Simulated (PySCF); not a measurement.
C$_{6}$H$_{7}$, charge +1, singlet, at a GFN2-xTB geometry (a state made from the parent by changing its charge); B3LYP/6-31G run with PySCF.

The PySCF input:
```python
from pyscf import gto, scf, dft

mol = gto.Mole()
mol.atom = '''
    C    -0.015159   -1.219191   -0.246201
    C     1.221763   -0.942162   -0.244749
    C     1.293384    0.577183   -0.194799
    C     0.246475    1.289809    0.182180
    C    -1.079195    0.701053    0.521246
    C    -1.318643   -0.717404   -0.143735
    H     2.131427   -1.507382   -0.288770
    H     2.260121    0.969168   -0.465594
    H     0.343441    2.359084    0.320181
    H    -1.893583    1.332840    0.161842
    H    -1.164267    0.650559    1.611819
    H    -1.812102   -0.651925   -1.118068
    H    -1.956787   -1.288070    0.534940
'''
mol.basis = '6-31g'
mol.charge = 1
mol.spin = 0
mol.verbose = 4
mol.build()

mf = dft.RKS(mol)
mf.xc = 'b3lyp'
mf.kernel()
mf.analyze()
```

Problem. Write the output that PySCF gives for this input, abridged.

Solution. 
```
PySCF version 2.14.0

[INPUT] verbose = 4
[INPUT] num. atoms = 13
[INPUT] num. electrons = 42
[INPUT] charge = 1
[INPUT] spin (= nelec alpha-beta = 2S) = 0
[INPUT] symmetry False subgroup None
[INPUT] Mole.unit = angstrom
[INPUT] Symbol           X                Y                Z      unit          X                Y                Z       unit  Magmom
[INPUT]  1 C     -0.015159000000  -1.219191000000  -0.246201000000 AA   -0.028646358322  -2.303937083535  -0.465252461594 Bohr   0.0
[INPUT]  2 C      1.221763000000  -0.942162000000  -0.244749000000 AA    2.308797459127  -1.780428144972  -0.462508579261 Bohr   0.0
[INPUT]  3 C      1.293384000000   0.577183000000  -0.194799000000 AA    2.444141533894   1.090717793755  -0.368116759339 Bohr   0.0
[INPUT]  4 C      0.246475000000   1.289809000000   0.182180000000 AA    0.465770246552   2.437385762999   0.344270305373 Bohr   0.0
[INPUT]  5 C     -1.079195000000   0.701053000000   0.521246000000 AA   -2.039382985000   1.324798168805   0.985012183525 Bohr   0.0
[INPUT]  6 C     -1.318643000000  -0.717404000000  -0.143735000000 AA   -2.491874126075  -1.355697080667  -0.271619784514 Bohr   0.0
[INPUT]  7 H      2.131427000000  -1.507382000000  -0.288770000000 AA    4.027813284503  -2.848539145099  -0.545696212991 Bohr   0.0
[INPUT]  8 H      2.260121000000   0.969168000000  -0.465594000000 AA    4.271009698378   1.831462088692  -0.879845145241 Bohr   0.0
[INPUT]  9 H      0.343441000000   2.359084000000   0.320181000000 AA    0.649009429947   4.458022664843   0.605054400289 Bohr   0.0
[INPUT] 10 H     -1.893583000000   1.332840000000   0.161842000000 AA   -3.578353264132   2.518702567865   0.305837055452 Bohr   0.0
[INPUT] 11 H     -1.164267000000   0.650559000000   1.611819000000 AA   -2.200145765869   1.229378337871   3.045896472370 Bohr   0.0
[INPUT] 12 H     -1.812102000000  -0.651925000000  -1.118068000000 AA   -3.424376489777  -1.231959703757  -2.112842308640 Bohr   0.0
[INPUT] 13 H     -1.956787000000  -1.288070000000   0.534940000000 AA   -3.697791514109  -2.434099529269   1.010890093075 Bohr   0.0

nuclear repulsion = 212.087027370998
number of shells = 44
number of NR pGTOs = 160
number of NR cGTOs = 68
basis = 6-31g
ecp = {}

******** <class 'pyscf.dft.rks.RKS'> ********
method = RKS
initial guess = minao
damping factor = 0
level_shift factor = 0
DIIS = <class 'pyscf.scf.diis.CDIIS'>
diis_start_cycle = 1
diis_space = 8
diis_damp = 0
SCF conv_tol = 1e-09
SCF conv_tol_grad = None
SCF max_cycles = 50
direct_scf = True
direct_scf_tol = 1e-13
XC library pyscf.dft.libxc version 7.1.2
    S. Lehtola, C. Steigemann, M. J. T. Oliveira, and M. A. L. Marques,  SoftwareX 7, 1–5 (2018)
XC functionals = b3lyp
    P. J. Stephens, F. J. Devlin, C. F. Chabalowski, and M. J. Frisch,  J. Phys. Chem. 98, 11623 (1994)
radial grids:
    Treutler-Ahlrichs [JCP 102, 346 (1995); DOI:10.1063/1.469408] (M4) radial grids

becke partition: Becke, JCP 88, 2547 (1988); DOI:10.1063/1.454033
pruning grids: <function nwchem_prune>
grids dens level: 3
symmetrized grids: False
atomic radii adjust function: <function treutler_atomic_radii_adjust>
small_rho_cutoff = 0
Set gradient conv threshold to 3.16228e-05
Initial guess from minao.
tot grids = 153368
init E= -233.606666406369
  HOMO = -0.261202903300119  LUMO = -0.165771025390644  gap/eV = 2.59683
cycle= 1 E= -232.358677564966  delta_E= 1.25  |g|= 0.352  |ddm|= 3.43
  HOMO = -0.419289484352071  LUMO = -0.382863524467294  gap/eV = 0.99120
cycle= 2 E= -232.190794428835  delta_E= 0.168  |g|= 0.842  |ddm|= 1.25
  HOMO = -0.437069328973772  LUMO = -0.32955443924524  gap/eV = 2.92563
cycle= 3 E= -232.396845262097  delta_E= -0.206  |g|= 0.0552  |ddm|= 0.863
  HOMO = -0.442308341493327  LUMO = -0.33552998823324  gap/eV = 2.90559
cycle= 4 E= -232.396909113776  delta_E= -6.39e-05  |g|= 0.0543  |ddm|= 0.103
  HOMO = -0.441776144709864  LUMO = -0.334088255217597  gap/eV = 2.93034
cycle= 5 E= -232.397662494306  delta_E= -0.000753  |g|= 0.015  |ddm|= 0.0619
  HOMO = -0.440673614989777  LUMO = -0.332083991750265  gap/eV = 2.95487
cycle= 6 E= -232.397729180728  delta_E= -6.67e-05  |g|= 0.00183  |ddm|= 0.0176
  HOMO = -0.440703270174998  LUMO = -0.332059045945754  gap/eV = 2.95636
cycle= 7 E= -232.397730335147  delta_E= -1.15e-06  |g|= 0.00075  |ddm|= 0.00338
  HOMO = -0.44076266461107  LUMO = -0.332122353053371  gap/eV = 2.95625
cycle= 8 E= -232.39773053862  delta_E= -2.03e-07  |g|= 0.000177  |ddm|= 0.00124
  HOMO = -0.440759683888744  LUMO = -0.332133803382868  gap/eV = 2.95586
cycle= 9 E= -232.397730574382  delta_E= -3.58e-08  |g|= 5.46e-05  |ddm|= 0.00073
  HOMO = -0.440753463857545  LUMO = -0.332131207623215  gap/eV = 2.95576
cycle= 10 E= -232.397730578679  delta_E= -4.3e-09  |g|= 3.46e-05  |ddm|= 0.00026
  HOMO = -0.440756258449199  LUMO = -0.332134454997518  gap/eV = 2.95575
cycle= 11 E= -232.397730579904  delta_E= -1.22e-09  |g|= 7.24e-06  |ddm|= 0.000155
  HOMO = -0.44075553721665  LUMO = -0.332135099522674  gap/eV = 2.95571
cycle= 12 E= -232.39773057998  delta_E= -7.61e-11  |g|= 2.37e-06  |ddm|= 4.22e-05
  HOMO = -0.440755821310636  LUMO = -0.332134789152831  gap/eV = 2.95573
Extra cycle  E= -232.397730579976  delta_E= 4.26e-12  |g|= 4.46e-06  |ddm|= 9.75e-06
converged SCF energy = -232.397730579976
**** SCF Summaries ****
Total Energy =                        -232.397730579975672
Nuclear Repulsion Energy =             212.087027370997674
One-electron Energy =                 -721.742892351625642
Two-electron Energy =                  277.258134400652295
Two-electron Coulomb Energy =          312.109246056620123
DFT Exchange-Correlation Energy =      -34.851111655967848
HOMO-LUMO gap [eV] =                     2.955728835936864
**** MO energy ****
MO #1   energy= -10.4966288019671  occ= 2
MO #2   energy= -10.436896460759   occ= 2
MO #3   energy= -10.4283950677779  occ= 2
MO #4   energy= -10.4104021221845  occ= 2
MO #5   energy= -10.4083493002623  occ= 2
MO #6   energy= -10.3928777474198  occ= 2
MO #7   energy= -1.10586052934317  occ= 2
MO #8   energy= -0.996066539992184 occ= 2
MO #9   energy= -0.975478539258532 occ= 2
MO #10  energy= -0.862294405921426 occ= 2
MO #11  energy= -0.800790165753673 occ= 2
MO #12  energy= -0.734227577958306 occ= 2
MO #13  energy= -0.696595411638474 occ= 2
MO #14  energy= -0.690028625834743 occ= 2
MO #15  energy= -0.672801772233122 occ= 2
MO #16  energy= -0.625315982587831 occ= 2
MO #17  energy= -0.605033277774348 occ= 2
MO #18  energy= -0.581444399555787 occ= 2
MO #19  energy= -0.565725075693003 occ= 2
MO #20  energy= -0.545329463222669 occ= 2
MO #21  energy= -0.440755821310636 occ= 2
MO #22  energy= -0.332134789152831 occ= 0
MO #23  energy= -0.233442163052882 occ= 0
MO #24  energy= -0.132094035729793 occ= 0
MO #25  energy= -0.0885151664042008 occ= 0
MO #26  energy= -0.0598559469960351 occ= 0
MO #27  energy= -0.0493965156898124 occ= 0
MO #28  energy= -0.0308126364155796 occ= 0
MO #29  energy= -0.0243737126581653 occ= 0
 ** Mulliken pop on meta-lowdin orthogonal AOs  **
 ** Mulliken pop  **
 ** Mulliken atomic charges  **
charge of    0C =      0.29967
charge of    1C =     -0.08375
charge of    2C =     -0.07593
charge of    3C =     -0.06444
charge of    4C =     -0.15263
charge of    5C =     -0.19806
charge of    6H =      0.21785
charge of    7H =      0.17657
charge of    8H =      0.17329
charge of    9H =      0.17480
charge of   10H =      0.16019
charge of   11H =      0.17315
charge of   12H =      0.19930

WARN: System has nonzero charge 1; the dipole moment is origin-dependent.
Location of origin: [0. 0. 0.]

Dipole moment(X, Y, Z, Debye): -0.42234, -1.12002,  0.03108
```
